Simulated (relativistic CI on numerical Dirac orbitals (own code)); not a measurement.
**Electric-dipole lines of Pa85+**

These numbers are calculated, not measured: Dirac-Coulomb-Breit CI, orbitals from a KLI potential per configuration, model QED (radiative potential, 1s self-energy scaled to tabulated hydrogen-like ionisation energies), unscaled Slater integrals (own radial code, finite nucleus).

CI space (outside the closed core 1s2): 2s2 2p2, 2s 2p3, 2p4, 2s2 2p 3s, 2p3 3s, 2s2 2p 3p, 2p3 3p, 2s2 2p 3d, 2p3 3d, 2s 2p2 3s, 2s 2p2 3p, 2s 2p2 3d, 2s2 2p 4s, 2s2 2p 4p, 2s2 2p 4d, 2s2 2p 4f. Levels of other configurations are missing.

| λ vac (Å) | Lower | Upper | A (s⁻¹) | log gf | S velocity/length |
| --- | --- | --- | --- | --- | --- |
| 0.6639 | 2s2 2p2 1D_2 [3] | 2s2 2p 3d 3F°_3 [70] | 3.72e+15 | 0.24 | 1.00 |
| 0.6646 | 2s 2p3 1D°_2 [12] | 2s 2p2 3d 3F_3 [187] | 3.72e+15 | 0.24 | 1.00 |
| 0.6650 | 2s 2p3 3D°_3 [9] | 2s 2p2 3d 3F_4 [177] | 3.81e+15 | 0.36 | 1.00 |
| 0.6661 | 2s2 2p2 3P_0 [1] | 2s2 2p 3d 3D°_1 [32] | 4.99e+15 | 0.00 | 0.99 |
| 0.6662 | 2s 2p3 3P°_2 [4] | 2s 2p2 3d 3P_1 [96] | 4.58e+15 | -0.04 | 0.98 |
| 0.6667 | 2s 2p3 3P°_2 [4] | 2s 2p2 3d 3D_2 [93] | 4.15e+15 | 0.14 | 0.99 |
| 0.6670 | 2s 2p3 1P°_1 [5] | 2s 2p2 3d 3F_2 [103] | 4.89e+15 | 0.21 | 0.99 |
| 0.6670 | 2s 2p3 1P°_1 [5] | 2s 2p2 3d 3D_1 [102] | 4.36e+15 | -0.06 | 0.99 |
| 0.6671 | 2s 2p3 3P°_2 [4] | 2s 2p2 3d 3D_3 [92] | 4.00e+15 | 0.27 | 0.99 |
| 0.8195 | 2s2 2p2 3P_2 [6] | 2s2 2p 3d 3D°_3 [85] | 5.53e+15 | 0.59 | 1.00 |
| 0.8206 | 2s2 2p2 3P_2 [6] | 2s2 2p 3d 1D°_2 [82] | 2.56e+15 | 0.11 | 0.99 |
| 0.8218 | 2s2 2p2 3P_1 [2] | 2s2 2p 3d 3P°_2 [33] | 2.98e+15 | 0.18 | 1.00 |
| 0.8222 | 2s 2p3 5S°_2 [8] | 2s 2p2 3d 3F_3 [107] | 4.77e+15 | 0.53 | 1.00 |
| 0.8223 | 2s2 2p2 1D_2 [3] | 2s2 2p 3d 3F°_3 [34] | 3.62e+15 | 0.41 | 1.00 |
| 0.8225 | 2s 2p3 5S°_2 [8] | 2s 2p2 3d 3P_2 [106] | 2.42e+15 | 0.09 | 0.99 |
| 0.8225 | 2s 2p3 3D°_3 [9] | 2s 2p2 3d 3F_4 [111] | 4.62e+15 | 0.62 | 1.00 |
| 0.8228 | 2s 2p3 3D°_3 [9] | 2s 2p2 3d 3D_3 [110] | 2.77e+15 | 0.29 | 0.99 |
| 0.8229 | 2s 2p3 3P°_2 [16] | 2s 2p2 3d 3P_2 [196] | 4.70e+15 | 0.38 | 0.99 |
| 0.8233 | 2s2 2p2 1S_0 [7] | 2s2 2p 3d 1P°_1 [88] | 3.57e+15 | 0.04 | 0.99 |
| 0.8234 | 2s 2p3 3P°_2 [4] | 2s 2p2 3d 3D_3 [39] | 3.63e+15 | 0.41 | 1.00 |
| 0.8237 | 2s 2p3 3S°_1 [11] | 2s 2p2 3d 3P_2 [119] | 4.64e+15 | 0.37 | 1.00 |
| 0.8238 | 2s 2p3 3P°_2 [16] | 2s 2p2 3d 3D_3 [194] | 3.31e+15 | 0.37 | 1.00 |
| 0.8240 | 2s 2p3 1D°_2 [12] | 2s 2p2 3d 1F_3 [120] | 5.01e+15 | 0.55 | 1.00 |
| 0.8260 | 2p4 3P_2 [14] | 2p3 3d 3D°_3 [135] | 5.86e+15 | 0.62 | 1.00 |
| 0.8288 | 2s 2p3 1P°_1 [5] | 2s 2p2 3d 3D_2 [40] | 3.26e+15 | 0.23 | 1.00 |
| 2.3581 | 2s2 2p 3d 3F°_2 [31] | 2s2 2p 4f 3G_3 [143] | 7.69e+14 | 0.65 | 0.99 |
| 2.3705 | 2s2 2p 3d 3D°_1 [32] | 2s2 2p 4f 3F_2 [144] | 6.90e+14 | 0.46 | 0.99 |
| 2.4653 | 2s2 2p 3d 3P°_2 [33] | 2s2 2p 4f 3D_3 [146] | 6.71e+14 | 0.63 | 0.99 |
| 2.4690 | 2s2 2p 3d 3F°_3 [34] | 2s2 2p 4f 3G_4 [145] | 7.81e+14 | 0.81 | 0.99 |
| 2.8531 | 2s2 2p2 1D_2 [3] | 2s 2p3 1D°_2 [12] | 1.50e+14 | -0.04 | 1.02 |

Terms are leading LS components. Brackets give the number of a level in order of energy, since labels repeat. The list gives strong lines, with weight on those to low levels, among the lowest 200 of 274 levels, so that lines to higher ones, which can be the strongest, are missing. Levels whose partners in the same complex of configurations lie outside the list can be far off, and so can their lines. Rates are taken at the computed energies, electric ones in the length gauge. A velocity-to-length ratio far from 1 marks an uncertain rate.

At this charge energies of transitions that change n are usually good to better than 1 %, and those within a shell (Δn = 0) to a few per cent.

LS names give the leading component of a level, which can be under half, so a name can repeat, a term be missing and a line seem to break the LS rules.

Timing: the run behind this took 1.7 s (wall time) on one thread (processor not recorded).
